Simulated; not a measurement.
Reactions of `OC(F)([SiH3])[SiH3]`.

Isolated molecules relaxed with PBE0-D4/def2-TZVP; ΔE leaves out vibrations. CCSD(T)/CBS is the MP2 limit (def2-TZVPP, def2-QZVPP) plus CCSD(T) − MP2 in def2-TZVPP, frozen cores. This one scheme is used for every species. DFT in def2-TZVPP. For Se outer-core shells are correlated without core-valence functions, which leaves a few kJ/mol of doubt a bond. Scalar relativity is left out up to krypton. One conformer a species, not always the lowest.

```json
{"reaction": "`OC(F)([SiH3])[SiH3]` → `OC(F)[SiH3]` + `[SiH2]`", "CCSD(T)/CBS(def2) (kJ/mol)": "?"}
{"reaction": "`OC(F)([SiH3])[SiH3]` → `O[SiH](F)C[SiH3]`", "CCSD(T)/CBS(def2) (kJ/mol)": "?"}
{"reaction": "`OC(F)([SiH3])[SiH3]` + H₂S → `OC([SiH3])([SiH3])S` + H–F", "CCSD(T)/CBS(def2) (kJ/mol)": "-45"}
{"reaction": "`OC(F)([SiH3])[SiH3]` + H₂Se → `OC(F)([SiH3])[SeH]` + SiH₄", "CCSD(T)/CBS(def2) (kJ/mol)": "16"}
{"reaction": "`OC(F)([SiH3])[SiH3]` → `C[SiH](F)[SiH2]O`", "CCSD(T)/CBS(def2) (kJ/mol)": "?"}
{"reaction": "`OC(F)([SiH3])[SiH3]` + H₂O → `OC(O)(F)[SiH3]` + SiH₄", "CCSD(T)/CBS(def2) (kJ/mol)": "6"}
{"reaction": "`OC(F)([SiH3])[SiH3]` → `O[SiH2][SiH2]CF`", "CCSD(T)/CBS(def2) (kJ/mol)": "-157"}
{"reaction": "`OC(F)([SiH3])[SiH3]` + HCl → `FC([SiH3])([SiH3])Cl` + H₂O", "CCSD(T)/CBS(def2) (kJ/mol)": "-14"}
{"reaction": "`OC(F)([SiH3])[SiH3]` → `FC([SiH3])O[SiH3]`", "CCSD(T)/CBS(def2) (kJ/mol)": "-108"}
{"reaction": "`OC(F)([SiH3])[SiH3]` + H–F → `FC(F)([SiH3])[SiH3]` + H₂O", "CCSD(T)/CBS(def2) (kJ/mol)": "11"}
```

(1) Fill in the missing values. (An estimate is asked.)

Largest T1 diagnostic: 0.014, for `[SiH2]`.

Results:

(1) The program gave: `OC(F)([SiH3])[SiH3]` → `OC(F)[SiH3]` + `[SiH2]`: +209.9 kJ/mol; `OC(F)([SiH3])[SiH3]` → `O[SiH](F)C[SiH3]`: -455.8 kJ/mol; `OC(F)([SiH3])[SiH3]` → `C[SiH](F)[SiH2]O`: -405.3 kJ/mol.

Wall times of runs on species here (2 to 13 atoms): CCSD(T)/def2-QZVPP single point (7 runs), 0.75 to 12 s each on 2 threads; PBE0-D4/def2-TZVP vibrational analysis (13 runs), 0.8 s to 11 min each on 2 to 4 threads; PBE0-D4/def2-TZVP relaxation (18 runs), 0.6 to 82 s each on 2 to 4 threads; CCSD(T)/def2-TZVPP single point (18 runs), 0.25 s to 14 min each on 2 to 4 threads. They ran on various AMD EPYC and Arm Neoverse processors (where recorded). Some hosts were shared with other jobs. The program was a development build.
